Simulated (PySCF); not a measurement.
Species: B(NH2Me)F3, CH5BF3N.
Bonds: B1–N2, B1–F9, B1–F10, B1–F11, N2–C3. Hydrogens: H4, H5 on N2; H6, H7, H8 on C3.

Computed with PBE0-D3(BJ)/def2-SVP geometry optimisation, gas phase in PySCF 2.14.0.

(1) List the bond lengths, angles and torsions at this level.

Results:

(1) 
| bond | length (pm) |
| --- | --- |
| B1–N2 | 166.4 |
| B1–F9, B1–F10, B1–F11 | 136.9 |
| N2–C3 | 146.7 |
| N2–H4, N2–H5 | 102.2 |
| C3–H6, C3–H7, C3–H8 | 109.7 |

Bonds in one row agree within 1 pm and their mean is given. A selection of angles:
| angle | degrees |
| --- | --- |
| N2–B1–F9 | 104.7 |
| N2–B1–F10 | 104.4 |
| F9–B1–F10 | 114.0 |
| B1–N2–C3 | 113.8 |
| B1–N2–H4 | 106.7 |
| C3–N2–H4 | 111.5 |
| H4–N2–H5 | 106.5 |
| N2–C3–H6 | 111.9 |
| N2–C3–H7 | 108.2 |
| H6–C3–H7 | 110.1 |
| H7–C3–H8 | 108.4 |

Dihedral angles: F9–B1–N2–C3 59° (synclinal).

B1 (boron bonded to 3 F and N) is distorted tetrahedral (angles from 103.6° to 114.3°). Of the pairs four or more bonds apart, H7···F9 is among the closest relative to their van der Waals radii: 2.56 Å, 96 % of the sum of Bondi's values. All 3 B–F bonds measure 1.368 to 1.369 Å. N2 (nitrogen bonded to B, C and 2 H) is distorted tetrahedral (angles from 106.5° to 113.8°).

Point group: Cs (every atom within 0.08 Å of its image). No PBE0-D3(BJ)/def2-SVP frequencies stand behind this structure, so it isn't proved a minimum.

The run took 45 s wall on Arm Neoverse V1, one thread, shared host with 32 logical CPUs at a one-minute load of 20, and the process peaked at 0.43 GiB of memory. These figures are those of the optimisation.
